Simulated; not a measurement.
Ce2+, 56 electrons, occupied as [Xe] 4f1.5 6p0.5 (fractional occupations, a model configuration).

All-electron calculation, Dirac Kohn-Sham, LDA (Slater exchange, Perdew-Wang correlation), spin-unpolarised, spherical densities, point nucleus; open shells are shared between the two j in proportion to 2j + 1. Program: a radial shooting solver on a logarithmic mesh with Libxc functionals.

Energy parts (hartree):
part                       energy
total                  -8857.9200
kinetic                 9501.6350
electron-nucleus      -21559.5723
Hartree                 3403.2036
exchange-correlation    -203.1862

Orbitals (lengths in bohr, moments of r in powers of bohr):
orbital      occ.  eigenvalue (hartree)   <1/r>  small-component weight
1s1/2           2             -1477.549   63.30                4.60e-02
2s1/2           2             -236.8609   14.92                9.99e-03
2p1/2           2             -223.7507   14.91                1.00e-02
2p3/2           4             -207.3582   13.51                9.44e-03
3s1/2           2             -51.28600   5.382                3.06e-03
3p1/2           2             -45.72360   5.298                3.00e-03
3p3/2           4             -42.50340   4.947                2.84e-03
3d3/2           4             -32.74421   4.816                2.72e-03
3d5/2           6             -32.05177   4.727                2.67e-03
4s1/2           2             -10.68311   2.233                9.46e-04
4p1/2           2              -8.61925   2.129                8.80e-04
4p3/2           4              -7.92522   2.012                8.24e-04
4d3/2           4              -4.53399   1.792                6.78e-04
4d5/2           6              -4.41296   1.763                6.63e-04
4f5/2    0.642857              -0.64616   1.190                3.30e-04
4f7/2    0.857143              -0.63449   1.178                3.25e-04
5s1/2           2              -1.96632  0.8742                2.10e-04
5p1/2           2              -1.40386  0.7729                1.68e-04
5p3/2           4              -1.30220  0.7326                1.54e-04
5d3/2           0              -0.57599  0.5055                7.58e-05
5d5/2           0              -0.56654  0.4975                7.37e-05
6s1/2           0              -0.53327  0.3466                4.16e-05
6p1/2    0.166667              -0.40723  0.2943                3.11e-05
6p3/2    0.333333              -0.39157  0.2836                2.94e-05

The highest occupied level is 6p3/2 at -10.655 eV. The configuration is held as typed, so some empty levels lie below it. Summed over all electrons, <r^2> = 51.75 bohr^2, which gives a Langevin (diamagnetic) susceptibility term of -41 x 10^-6 cm^3/mol. The density falls to 0.001 e/bohr^3 at r = 4.06 bohr.

Timing: the run behind this took 0.26 s (wall time) on one thread (processor not recorded).
